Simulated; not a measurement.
Values are calculated unless marked as measured or tabulated.
Species: Ts. Configuration: [Rn] 5f14 6d10 7s1.5 7p5.5 (fractional occupations, a model configuration). Level of theory: Dirac Kohn-Sham, PBE, spin-unpolarised, spherical densities, finite nucleus; open shells fill j = l - 1/2 first; Fermi nuclear charge, rms radius 6.13 fm (estimated from 0.836 A^(1/3) + 0.57 fm) (a radial shooting solver on a logarithmic mesh with Libxc functionals).

Radial electron density D(r) = 4 pi r^2 rho(r):

```
   r/bohr * D(r) (the largest magnitude, 239, reaches the edge; | marks zero)
0.0004298 |         *
0.0005919 |             *
0.0008151 |                  *
 0.001122 |                        *
 0.001546 |                                *
 0.002129 |                                       *
 0.002932 |                                              *
 0.004037 |                                                  *
  0.00556 |                                                   *
 0.007656 |                                               *
  0.01054 |                                          *
  0.01452 |                                          *
     0.02 |                                                *
  0.02754 |                                                      *
  0.03792 |                                                  *
  0.05222 |                                             *
  0.07192 |                                                     *
  0.09904 |                                                    *
   0.1364 |                                       *
   0.1878 |                                            *
   0.2587 |                                 *
   0.3562 |                  *
   0.4906 |                  *
   0.6756 |           *
   0.9303 |      *
    1.281 |   *
    1.764 | *
     2.43 |*
    3.346 *
    4.608 *
    6.346 *
    8.739 *
```

D(r) has 5 maxima, at r = 0.00485, 0.0282, 0.0831, 0.195, 0.449 bohr, and minima at 0.0126, 0.0498, 0.143, 0.383 bohr, inside which lie 2.34, 10.40, 30.26, 63.86 electrons.

The calculation behind this needed 0.21 s on one thread (processor not recorded).
